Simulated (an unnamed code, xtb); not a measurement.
System: RbO, net charge 0, doublet state. SMILES: [O][Rb]

Atoms: Rb1, O2. Bonds: Rb1-O2.

Optimised bond lengths (Å) and angles (degrees) at several levels: GFN2-xTB with xtb; HF/def2-TZVP with the unnamed code; PBE/def2-TZVP with the unnamed code; PBE0/def2-TZVP with the unnamed code; wB97X-V/def2-TZVP with the unnamed code.

```json
[
 {"coordinate": "Rb1-O2", "GFN2-xTB": "2.312", "HF/def2-TZVP": "2.382", "PBE/def2-TZVP": "2.344", "PBE0/def2-TZVP": "2.333", "wB97X-V/def2-TZVP": "2.350"}
]
```
